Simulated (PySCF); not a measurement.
CH4OSn (SMILES C[O][SnH]), singlet, at a GFN2-xTB geometry (such geometries of metal compounds can be far from the true shape) (core potentials on Sn); PBE0/def2-SVP, IEF-PCM(tetrahydrofuran) (PySCF).

PySCF was given this input:
```python
from pyscf import gto, scf, dft, solvent

mol = gto.Mole()
mol.atom = '''
    Sn   -0.24494226   -0.36362138    0.51519749
    H    -1.89491268   -0.58382949   -0.41661449
    O     0.81411422    0.73246263   -0.77214149
    C     0.84160619    1.37578977   -2.01982171
    H     1.02881711    2.44174510   -1.86993249
    H     1.65157198    0.95699923   -2.62177303
    H    -0.10091442    1.25171441   -2.55549237
'''
mol.basis = 'def2-svp'
mol.ecp = {'Sn': 'def2-svp'}
mol.verbose = 3
mol.build()

mf = dft.RKS(mol)
mf.xc = 'pbe0'
mf = mf.PCM()
mf.with_solvent.method = 'IEF-PCM'
mf.with_solvent.eps = 7.4257
mf.with_solvent.vdw_scale = 1.0
mf.kernel()
mf.analyze()
```

Output, abridged:

```
WARN: PCM is an experimental feature. It is still in testing.
Features and APIs may be changed in the future.

converged SCF energy = -329.803390405007
**** MO energy ****
MO #1   energy= -19.1841908156216  occ= 2
MO #2   energy= -10.2572381621334  occ= 2
MO #3   energy= -5.13738166839193  occ= 2
MO #4   energy= -3.47556531197671  occ= 2
MO #5   energy= -3.46879883642793  occ= 2
MO #6   energy= -3.4636907178536   occ= 2
MO #7   energy= -1.04910529241302  occ= 2
MO #8   energy= -1.03627029388674  occ= 2
MO #9   energy= -1.03203746114906  occ= 2
MO #10  energy= -1.03159421065644  occ= 2
MO #11  energy= -1.02587144510324  occ= 2
MO #12  energy= -0.964407773197877 occ= 2
MO #13  energy= -0.665052480998952 occ= 2
MO #14  energy= -0.494690686447615 occ= 2
MO #15  energy= -0.4392125097968   occ= 2
MO #16  energy= -0.436327082537715 occ= 2
MO #17  energy= -0.382752486299658 occ= 2
MO #18  energy= -0.27619426227064  occ= 2
MO #19  energy= -0.275879154373105 occ= 2
MO #20  energy= -0.235547413045243 occ= 2
MO #21  energy= -0.0677878335398177 occ= 0
MO #22  energy= 0.0128875730365152 occ= 0
MO #23  energy= 0.0475973816247865 occ= 0
MO #24  energy= 0.104713732428412  occ= 0
MO #25  energy= 0.166331588002062  occ= 0
MO #26  energy= 0.167791958594529  occ= 0
MO #27  energy= 0.190699246977992  occ= 0
MO #28  energy= 0.216081592327232  occ= 0
Dipole moment(X, Y, Z, Debye): -0.12308, -0.31730,  0.52482
```
